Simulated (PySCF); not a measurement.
Several molecules and their computed UV-vis stick spectra, shuffled. Method: TDDFT CAM-B3LYP/def2-SVPD, vertical, gas phase, core orbitals frozen in the response, def2 core potentials past Kr in PySCF 2.14.0, density-fitted response routines. Geometries: PBE0-D3(BJ)/def2-SVP; one conformer of each isolated species. Triplets are in the Tamm–Dancoff approximation. Atoms past krypton carry core potentials; spin–orbit coupling is left out.

A. `[F][Sn]([CH2]C)([F])[F]`
B. `[O]=[W](=[O])([Cl])[Cl]`
C. `O=CC1=CC=CN=C1`
D. `C=CC1=C(B(F)F)CC1`
E. `[NH3+][BH2-]Cl`

Lowest singlet levels (six at most, fewer where fewer were computed) with oscillator strengths:

1. 4.91 eV (f 0.004); 5.14 eV (f 0.000); 5.29 eV (f 0.000); 5.50 eV (f 0.038); 5.72 eV (f 0.000); 5.77 eV (f 0.000); T1 4.49 eV
2. 6.15 eV (f 0.000); 6.94 eV (f 0.076); 7.57 eV (f 0.040); 7.86 eV (f 0.010); 7.94 eV (f 0.041); 8.22 eV (f 0.037); T1 6.06 eV
3. 6.95 eV (f 0.379); 7.68 eV (f 0.000); 7.80 eV (f 0.016 summed over 2 states); 8.03 eV (f 0.022); 8.06 eV (f 0.037); 8.18 eV (f 0.025); T1 5.48 eV
4. 4.94 eV (f 0.567); 5.84 eV (f 0.000); 6.41 eV (f 0.001); 6.62 eV (f 0.002); 6.80 eV (f 0.000); 7.11 eV (f 0.159)
5. 3.82 eV (f 0.000); 4.67 eV (f 0.001); 5.14 eV (f 0.003); 5.22 eV (f 0.123); 5.69 eV (f 0.170); 6.48 eV (f 0.001); T1 3.32 eV

**Question.** Match each spectrum to its molecule.

**Answer.** 1 = B, 2 = E, 3 = A, 4 = D, 5 = C.
- A: S1 at 6.95 eV, HOMO→LUMO (95%); Löwdin shares by element: HOMO carbon 42%, tin 15%, fluorine 9% or more (atoms not listed hold the other 34%); LUMO tin 38%, fluorine 23% or more, carbon 20% or more (atoms not listed hold the other 20%); HOMO -11.01 and LUMO -1.15 eV.
- B: S1 at 4.91 eV, HOMO→LUMO (93%); for S1 the Löwdin share of tungsten is at most 6% in HOMO and 58% in LUMO (ligand-to-metal charge transfer by this measure); HOMO -11.36 and LUMO -2.46 eV; point group C2v, 4 of its 6 listed states under f = 0.0005.
- C: S1 at 3.82 eV, HOMO→LUMO (68%), HOMO-2→LUMO (21%); Löwdin shares by element: HOMO nitrogen 32%, oxygen 30%, carbon 16% or more (atoms not listed hold the other 22%); LUMO carbon 46% or more, oxygen 18% (atoms not listed hold the other 36%); HOMO -9.15 and LUMO -1.22 eV; point group Cs, 1 of its 6 listed states under f = 0.0005.
- D: S1 at 4.94 eV, HOMO→LUMO (98%); Löwdin shares by element: HOMO carbon 76% or more (atoms not listed hold the other 24%); LUMO carbon 55% or more, boron 13% (atoms not listed hold the other 31%); HOMO -8.22 and LUMO -0.88 eV.
- E: S1 at 6.15 eV, HOMO→LUMO (96%); Löwdin shares by element: HOMO chlorine 61%, boron 19%, hydrogen 18% or more; LUMO hydrogen 32% or more, boron 27%, nitrogen 15% (atoms not listed hold the other 26%); HOMO -8.69 and LUMO 0.20 eV; point group Cs, 1 of its 6 listed states under f = 0.0005.
B and D have S1 within 0.04 eV of each other; their strongest listed levels stand at 5.50 eV (f 0.038) and 4.94 eV (f 0.567).

Cost: 5 timed runs behind this (TDDFT CAM-B3LYP/def2-SVPD; inputs of 5 to 16 atoms) needed 15 s to 3.3 min of wall time each (median 85 s), on one thread of Arm Neoverse V1 (where recorded). Some hosts were shared with other jobs, which can slow a run.
